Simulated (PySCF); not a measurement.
C5H15NSi, charge -2, singlet, geometry from GFN2-xTB of the parent state (a state made from the parent by changing its charge) (in this run its highest filled SCF level lies above zero, so its values depend strongly on the basis, on diffuse functions most of all); DF-HF/def2-SV(P) in PySCF.

Here is a job for PySCF.
```python
from pyscf import gto, scf

mol = gto.Mole()
mol.atom = '''
    C     1.57728109   -0.97884587    0.86862673
    N     1.05933660    0.03831098    0.01085137
    C     1.88358693    0.20531294   -1.13954831
    Si   -0.72466261    0.17922970   -0.24839225
    C    -1.02441826   -1.82072731   -0.62550832
    C    -1.57245390    0.15116704    1.49286724
    C    -0.61199743    2.20495463   -0.28358420
    H     0.92164005   -1.10135491    1.72733376
    H     1.68023416   -1.96381810    0.37063770
    H     2.58239685   -0.70068828    1.23399359
    H     1.93586803   -0.70437511   -1.77323812
    H     1.48777384    1.01296506   -1.74941614
    H     2.91949801    0.45440604   -0.85114577
    H    -0.75699879   -2.45055323    0.22693042
    H    -2.06163978   -2.04831079   -0.87484671
    H    -0.41466588   -2.14857084   -1.46989035
    H    -0.94088575    0.58602052    2.26803415
    H    -1.84672348   -0.85193819    1.81482390
    H    -2.48918410    0.73777265    1.46880076
    H    -1.60791395    2.64194643   -0.20234817
    H    -0.17671458    2.58983354   -1.20646087
    H    -0.01475471    2.59810409    0.54120472
'''
mol.basis = 'def2-sv(p)'
mol.charge = -2
mol.verbose = 4
mol.build()

mf = scf.RHF(mol)
mf = mf.density_fit(auxbasis='def2-universal-jkfit')
mf.kernel()
mf.analyze()
```

Output, abridged:

```
PySCF version 2.14.0

[INPUT] verbose = 4
[INPUT] num. atoms = 22
[INPUT] num. electrons = 68
[INPUT] charge = -2
[INPUT] spin (= nelec alpha-beta = 2S) = 0
[INPUT] symmetry False subgroup None
[INPUT] Mole.unit = angstrom
[INPUT] Symbol           X                Y                Z      unit          X                Y                Z       unit  Magmom
[...]
nuclear repulsion = 411.12213656086
number of shells = 74
number of NR pGTOs = 240
number of NR cGTOs = 132
basis = def2-sv(p)
ecp = {}

******** <class 'pyscf.df.df_jk.DFRHF'> ********
method = DFRHF
initial guess = minao
damping factor = 0
level_shift factor = 0
DIIS = <class 'pyscf.scf.diis.CDIIS'>
diis_start_cycle = 1
diis_space = 8
diis_damp = 0
SCF conv_tol = 1e-09
SCF conv_tol_grad = None
SCF max_cycles = 50
direct_scf = False
Set gradient conv threshold to 3.16228e-05
Initial guess from minao.
******** <class 'pyscf.df.df.DF'> ********
auxbasis = def2-universal-jkfit
init E= -541.75428608935
[...]
cycle= 1 E= -540.604438956652  delta_E= 1.15  |g|= 0.675  |ddm|= 5.89
[...]
cycle= 2 E= -540.729682776714  delta_E= -0.125  |g|= 0.369  |ddm|= 5.96
[...]
cycle= 3 E= -540.768248640672  delta_E= -0.0386  |g|= 0.0689  |ddm|= 2.13
[...]
cycle= 4 E= -540.770312385326  delta_E= -0.00206  |g|= 0.0176  |ddm|= 0.424
[...]
cycle= 5 E= -540.770431714325  delta_E= -0.000119  |g|= 0.00555  |ddm|= 0.0832
[...]
cycle= 6 E= -540.770452645583  delta_E= -2.09e-05  |g|= 0.00145  |ddm|= 0.0534
[...]
cycle= 7 E= -540.770454755755  delta_E= -2.11e-06  |g|= 0.000454  |ddm|= 0.0183
[...]
cycle= 8 E= -540.77045496378  delta_E= -2.08e-07  |g|= 0.000142  |ddm|= 0.00622
[...]
cycle= 9 E= -540.770454988992  delta_E= -2.52e-08  |g|= 5.25e-05  |ddm|= 0.00301
[...]
cycle= 10 E= -540.770454994195  delta_E= -5.2e-09  |g|= 2.48e-05  |ddm|= 0.00174
[...]
cycle= 11 E= -540.770454995753  delta_E= -1.56e-09  |g|= 1.07e-05  |ddm|= 0.00119
[...]
cycle= 12 E= -540.77045499605  delta_E= -2.96e-10  |g|= 3.95e-06  |ddm|= 0.000558
[...]
Extra cycle  E= -540.770454996077  delta_E= -2.76e-11  |g|= 2.36e-06  |ddm|= 9.73e-05
converged SCF energy = -540.770454996077
**** SCF Summaries ****
Total Energy =                        -540.770454996077206
Nuclear Repulsion Energy =             411.122136560860099
One-electron Energy =                -1580.981118207216014
Two-electron Energy =                  629.088526650278709
Two-electron Coulomb Energy =          687.739274946283103
DFT Exchange-Correlation Energy =      -58.650748296004394
HOMO-LUMO gap [eV] =                     5.496959023959745
**** MO energy ****
[...]
 ** Mulliken pop on meta-lowdin orthogonal AOs  **
 ** Mulliken pop  **
 ** Mulliken atomic charges  **
charge of    0C =     -0.07383
charge of    1N =     -0.51018
charge of    2C =     -0.07268
charge of    3Si =      0.22158
charge of    4C =     -0.55074
charge of    5C =     -0.48362
charge of    6C =     -0.53944
charge of    7H =      0.05287
charge of    8H =      0.00391
charge of    9H =     -0.00251
charge of   10H =     -0.00243
charge of   11H =      0.06701
charge of   12H =     -0.01744
charge of   13H =     -0.06398
charge of   14H =     -0.00322
charge of   15H =     -0.00908
charge of   16H =     -0.00366
charge of   17H =      0.02227
charge of   18H =      0.03878
charge of   19H =     -0.00930
charge of   20H =     -0.00278
charge of   21H =     -0.06154

WARN: System has nonzero charge -2; the dipole moment is origin-dependent.
Location of origin: [0. 0. 0.]

Dipole moment(X, Y, Z, Debye):  5.77215, -1.48406,  3.08594
```
